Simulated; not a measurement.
Reactions of CH4ClF3MoO2 (`C[O][Mo]([OH])([F])([F])([F])[Cl]`).

Isolated molecules relaxed with PBE0-D4/def2-TZVP; ΔE leaves out vibrations. CCSD(T)/CBS adds triple-zeta CCSD(T) − MP2 to the extrapolated MP2 energy (def2 sets, frozen cores). This one scheme is used for every species. DFT in def2-TZVPP. Triplets are unrestricted, without spin–orbit coupling. def2 core potentials past Kr. For Ge, Mo, Sn outer-core shells are correlated without core-valence functions, which leaves a few kJ/mol of doubt a bond. Scalar relativity is left out up to krypton. One conformer a species, not always the lowest.

```tsv
reaction	ωB97M-V (kcal/mol)	B2PLYP (kcal/mol)	PBE-D4 (kcal/mol)	CCSD/CBS(def2) (kcal/mol)	CCSD(T)/CBS(def2) (kcal/mol)
`C[O][Mo]([OH])([F])([F])([F])[Cl]` + H–F → `C[O][Mo]([OH])([F])([F])([F])[F]` + HCl	-5.9	-4.1	-3.8	-3.3	-1.5
`C[O][Mo]([OH])([F])([F])([F])[Cl]` → `[CH2]` (triplet) + `[OH][Mo]([OH])([F])([F])([F])[Cl]`	102.1	101.5	103.8	99.9	103.3
`C[O][Mo]([OH])([F])([F])([F])[Cl]` + H₂O → `[OH][Mo]([OH])([F])([F])([F])[Cl]` + CH₃OH	10.6	12.1	11.2	12.6	13.8
`C[O][Mo]([OH])([F])([F])([F])[Cl]` + `O=[CH][SnH3]` → `C[C](=O)[SnH3]` + `[OH][Mo]([OH])([F])([F])([F])[Cl]`	-11.6	-9.5	-11.6	-10.4	-9.9
`C[O][Mo]([OH])([F])([F])([F])[Cl]` + `[CH3][GeH]([SH])[Cl]` → `C[S][GeH]([CH3])[Cl]` + `[OH][Mo]([OH])([F])([F])([F])[Cl]`	2.0	4.3	2.2	3.0	3.4
```

Largest T1 diagnostic: 0.025, for `[OH][Mo]([OH])([F])([F])([F])[Cl]`, so its coupled-cluster energy is less sure.

Wall-clock times of runs on species here (2 to 12 atoms): PBE-D4/def2-TZVPP single point (12 runs), 0.2 to 16 s each on 2 to 4 threads, plus one NVIDIA H100 GPU for 4 of the runs; PBE0-D4/def2-TZVP vibrational analysis (10 runs), 0.8 s to 3.5 min each on 2 to 4 threads, plus one NVIDIA H100 GPU for 4 of the runs. They ran on AMD EPYC 7R13 or Arm Neoverse V1 (where recorded). Some hosts and some GPUs were shared, and the program was a development build.
